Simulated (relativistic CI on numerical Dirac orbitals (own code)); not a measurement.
# Crystal-field levels of Bh3+, 6d4

Calculated by Dirac-Coulomb-Breit CI, KLI orbitals optimised for each configuration, QED by a radiative potential, one configuration in a parametric crystal field, unscaled Slater integrals (own radial code). With so little scaling, terms lie 10 to 35 % too far apart, which can change the order of excited levels.

Field parameters in Wybourne normalisation: Td as Oh with Dq negative (B⁴₀ = 21Dq, B⁴₄ = √(5/14) B⁴₀). The field is a parameter set, without covalency.

S is read from ⟨S²⟩ = S(S + 1).

Site symmetry Td; labels are those of the double group. Computed levels in cm⁻¹ above the lowest, in rising order:

| Δ (size of 10Dq) | Lowest | No. 2 | No. 3 | No. 4 | No. 5 | No. 6 | No. 7 | No. 8 |
| --- | --- | --- | --- | --- | --- | --- | --- | --- |
| 3500 | A1 | 6266 T1 | 10637 T2 | 11737 E | 13920 T1 | 14676 T2 | 15817 A1 | 16168 A2 |
| 6250 | A1 | 6532 T1 | 10583 T2 | 12368 E | 13854 T1 | 14850 T2 | 15195 A1 | 16664 E |
| 9050 | A1 | 7079 T1 | 10934 T2 | 13232 E | 14206 T1 | 14224 A1 | 15310 T2 | 16975 E |
| 11850 | A1 | 7998 T1 | 11766 T2 | 13523 A1 | 14453 E | 15014 T1 | 16148 T2 | 17190 E |
| 14600 | A1 | 9323 T1 | 13065 T2 | 13432 A1 | 15981 E | 16244 T1 | 17370 T2 | 17735 E |
| 17400 | A1 | 11091 T1 | 14052 A1 | 14810 T2 | 17466 E | 17870 T1 | 19013 T2 | 19250 E |

Ground-state S against |10Dq| in cm⁻¹: 3500: 1.58, 6250: 1.53, 9050: 1.44, 11850: 1.31, 14600: 1.15, 17400: 0.98.

No abrupt spin change occurs in this range.
